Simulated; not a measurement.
Values are calculated unless marked as measured or tabulated.
Dispersion coefficients C6 (hartree bohr^6) between ground-configuration atoms and ions, from the Casimir-Polder integral (3/pi) of alpha_A(iw) alpha_B(iw). Level of theory: scalar-relativistic Kohn-Sham, PBE, spin-polarised, spherical densities, finite nucleus; open shells are filled with parallel spins first (spin-orbit coupling, left out, can overturn this in heavy ions); Fermi nuclear charge, rms radius of each element as measured or else 0.836 A^(1/3) + 0.57 fm (a radial shooting solver on a logarithmic mesh with Libxc functionals). Response by self-consistent Sternheimer equations with the Hartree and adiabatic LDA kernel, the relativistic mass of each level held fixed and spin-orbit coupling left out. For heavy and open-shell atoms this level of theory can miss by tens of per cent.

C6,Db2+,Co+,Sr+,Md3+,C+
Db2+,188.9,,,,
Co+,86.32,39.48,,,
Sr+,319.9,147.2,726.4,,
Md3+,85.45,39.17,118.2,45.78,
C+,51.80,23.64,86.78,22.96,14.42

Static polarisabilities (bohr^3): Db2+ ([Rn] 5f14 6d2 7s1) 23.32, Co+ ([Ar] 3d8) 11.04, Sr+ ([Kr] 5s1) 86.43, Md3+ ([Rn] 5f12) 6.566, C+ ([He] 2s2 2p1) 6.008. The combination rule 2 Ca Cb / ((alpha_b/alpha_a) Ca + (alpha_a/alpha_b) Cb) gives 52.06 for Db2+-C+, against 51.80 from the integral.

Time and hardware: 5 timed runs behind this took 0.31 to 6.6 s of wall time each (median 1.3 s), on one thread (processor not recorded).
